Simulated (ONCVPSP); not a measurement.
# francium (Fr): variants of one ONCV potential

Base potential:

Fr (Z = 87), optimised norm-conserving Vanderbilt (ONCV), made with ONCVPSP 4.0.1 (LDA (Perdew-Zunger), fully relativistic). Core [Xe] 4f14 5d10, reference 6s2 6p6 (charge +1). Waves: 6s: rc 2.60 bohr, ncon 4, nbas 9, qcut 5.1 1/bohr, 2 projectors, debl 2 Ha; 6p: rc 2.20 bohr, ncon 3, nbas 6, qcut 4.2 1/bohr, 1 projector; d scattering state at 0.24 Ha: rc 2.25 bohr, ncon 3, nbas 6, qcut 3.8 1/bohr, 3 projectors, debl 3.4 Ha. Local part: polynomial inside 1.90 bohr (lpopt 2, dvloc0 0 Ha). Core correction: Teter function, fcfact 1.75, rcfact 1.6.

Open shells are filled in proportion to 2j + 1.

In the d channel the program set the typed energies aside and used 0.050, 3.450, 6.850 Ha (j = l + 1/2; the other j can differ).

Cutoffs, loose and tight: the cutoffs (Ha) at which the residual kinetic energy of the hardest occupied pseudo-wave falls to 1 and 0.1 mHa per electron. They do not see the model core or the augmentation charge, which bear on the density cutoff. Test errors are all-electron minus pseudo excitation energies from the reference, over the configurations 6s2 6p6 7s1; 6s2 6p6 7s0.5; 6s2 6p6 7p1; 6s2 6p6 6d0.5 7s0.5. A dash means not determined; rows that change the core or the reference have their own tests.

For the base: The cutoffs count occupied waves only; projector 3 of the d channel, the hardest unoccupied one, needs 62 Ha at the loose tolerance.

```tsv
change	outcome	cutoff, loose	cutoff, tight	bound ghosts	GHOST(+) flags above zero	largest test error (meV)
base	generated, projector energies reset by the program	8.3 Ha	21 Ha	none	s, d5/2, d3/2	+7.5
s: ncon 5, nbas 10	generated, projector energies reset by the program	9.1 Ha	21 Ha	none	s, d5/2, d3/2	+7.5
```

Question: What comes out with this change to the base: local potential polynomial inside 1.90 bohr (lpopt 2, dvloc0 -3 Ha)?

Answer: outcome: generated, projector energies reset by the program; cutoff, loose: 8.3 Ha; cutoff, tight: 21 Ha; bound ghosts: none; GHOST(+) flags above zero: s, d5/2; largest test error (meV): +18.

Question: What comes out with this change to the base: s: qcut 4.3; p: qcut 3.5; d: qcut 3.2?

Answer: outcome: generated, projector energies reset by the program; cutoff, loose: 10 Ha; cutoff, tight: 25 Ha; bound ghosts: none; GHOST(+) flags above zero: s, d5/2; largest test error (meV): +9.4.

Timing: 4 timed runs behind this took 7.5 to 8.6 s of wall time each, on one thread (processor not recorded).
